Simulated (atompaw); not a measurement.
# PBE PAW (atompaw) dataset for potassium, scalar-relativistic all-electron reference.

```
Element                 : potassium
Generator               : atompaw 4.2.0.5
Type                    : PAW
Functional              : PBE
Relativity              : scalar-relativistic
Frozen core             : [Ne] 3s2
Valence charge          : 7
Reference configuration : 3p6 3d0 4s0 4p1
Partial waves           : 4s (bound, empty): rc 3.00 bohr; 4s channel at 0.1 Ry: rc 3.00 bohr; 3p (bound): rc 1.85 bohr; 4p (bound): rc 3.00 bohr; 3d (bound, empty): rc 3.00 bohr; 3d channel at 1.35 Ry: rc 3.00 bohr
Local potential         : bessel scheme, radius 2.60 bohr
Core correction         : smooth core density matched at 2.90 bohr
Augmentation charge     : sinc compensation charge, radius 2.60 bohr; PAW radius 3.00 bohr; waves and projectors: custom polynom vanderbiltortho
```

Results:

```
Cutoffs needed                                           : 21 Ry and 35 Ry (the cutoffs (Ry, on a coarse ladder) from which the occupation-weighted sum of valence levels, in a spherical-Bessel basis at the reference potential, stays within 10 and 1 mRy of its value at 400 Ry)
Ghost test                                               : ghost state, extra bound levels that the all-electron valence spectrum of the same l lacks: s at -40.5 eV; a true bound ghost makes a file unfit for plane-wave use (spherical-Bessel basis up to 400 Ry, 20 bohr box)
Lowest eigenvalue of the overlap operator                : 0.51 (p channel)
Overlap eigenvalues printed by atompaw (projector basis) : 0.63, 3.06, 11.4, 147, 2.86e+03, 5.66e+03
Share of each valence orbital outside the PAW sphere     : 4s 86 %, 3p 2 %, 4p 96 %, 3d 85 %
```

Generation and tests took about 20 s on one core of a shared server CPU.
